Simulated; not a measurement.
The numbers below are computed, except where a source is named.
Cu IV, configuration [Ar] 3d8.

Code: a radial shooting solver on a logarithmic mesh with Libxc functionals. Model: Dirac Kohn-Sham, AM05, spin-unpolarised, spherical densities, point nucleus; open shells are shared between the two j in proportion to 2j + 1.

Energy parts (eV):
part                       energy
total                  -44897.723
kinetic                 45664.874
electron-nucleus      -107111.764
Hartree                 18285.123
exchange-correlation    -1735.956

Orbitals (lengths in bohr, moments of r in powers of bohr; <r^-3> diverges for s and p1/2; r(90%) holds 90 % of the orbital's charge):
1s1/2: occ. 2; eigenvalue (eV) -8879.011; <1/r> 29.12; r(90%) 0.0932
2s1/2: occ. 2; eigenvalue (eV) -1107.375; <1/r> 6.349; r(90%) 0.365
2p1/2: occ. 2; eigenvalue (eV) -976.5337; <1/r> 6.308; r(90%) 0.335
2p3/2: occ. 4; eigenvalue (eV) -956.1003; <r^-3> 683.5; <1/r> 6.167; r(90%) 0.339
3s1/2: occ. 2; eigenvalue (eV) -160.0695; <1/r> 2.018; r(90%) 1.06
3p1/2: occ. 2; eigenvalue (eV) -119.2821; <1/r> 1.893; r(90%) 1.12
3p3/2: occ. 4; eigenvalue (eV) -116.6244; <r^-3> 89.54; <1/r> 1.860; r(90%) 1.14
3d3/2: occ. 3.2; eigenvalue (eV) -49.0933; <r^-3> 9.253; <1/r> 1.536; r(90%) 1.44
3d5/2: occ. 4.8; eigenvalue (eV) -48.7632; <r^-3> 9.044; <1/r> 1.527; r(90%) 1.45
4s1/2: occ. 0; eigenvalue (eV) -34.1223; <1/r> 0.6404; r(90%) 3.01
4p1/2: occ. 0; eigenvalue (eV) -25.8174; <1/r> 0.5492; r(90%) 3.51
4p3/2: occ. 0; eigenvalue (eV) -25.5586; <r^-3> 8.794; <1/r> 0.5433; r(90%) 3.54

The highest occupied level is 3d5/2 at -48.763 eV. For comparison, the ionisation energy in NIST's Atomic Spectra Database is 57.38 eV (semi-empirical). In exact Kohn-Sham theory the highest level is minus the ionisation energy, but local and semilocal functionals leave it too shallow, through self-interaction and a potential that decays too fast; potentials with the right tail come closer. The density falls to 0.001 e/bohr^3 at r = 2.64 bohr.

Beside tabulated values, note that spin-unpolarised runs miss the spin-polarisation part of the exchange energy of open shells.

Run time: the run behind this took 0.12 s of wall time on one thread (processor not recorded).
